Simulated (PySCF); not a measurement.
H₅O₄Si (SMILES O[Si](O)(O)[OH2+]), charge +1, singlet, at a GFN2-xTB geometry.

Here is a job for PySCF.
```python
from pyscf import gto, scf, cc

mol = gto.Mole()
mol.atom = '''
    O     0.42300775   -0.34215206    1.57256308
    Si    0.20866731   -0.06562924    0.02728980
    O     0.05846469   -1.24648912   -1.02696932
    O     0.88574575    1.28293584   -0.46060890
    O    -1.56857171    0.38716528   -0.10415051
    H     0.19299341   -1.12049991    2.07780759
    H     0.74771201   -1.73532224   -1.47075513
    H     1.58940578    1.76807453   -0.03392037
    H    -1.81823817    1.30180993    0.09082315
    H    -2.02238704    0.05306761   -0.89268722
'''
mol.basis = 'sto-3g'
mol.charge = 1
mol.verbose = 4
mol.build()

mf = scf.RHF(mol)
mf.kernel()

mycc = cc.CCSD(mf)
mycc.kernel()
et = mycc.ccsd_t()
print('E(CCSD(T)) = %.10f' % (mycc.e_tot + et))
```

Question: What is the computed nuclear repulsion energy (CCSD(T)/STO-3G in PySCF)?

Answer: 280.1187 Eh

Question: What T1 diagnostic does CCSD(T)/STO-3G give?

Answer: 0.010

Question: Predict the total energy from CCSD(T)/STO-3G.

Answer: -15891.6931 eV

Question: Predict the SCF-reference Mulliken (on the basis functions themselves) charges in atom order from CCSD(T)/STO-3G.

Answer: O1 -0.53, Si2 1.51, O3 -0.54, O4 -0.53, O5 -0.37, H6 0.26, H7 0.26, H8 0.26, H9 0.34, H10 0.34
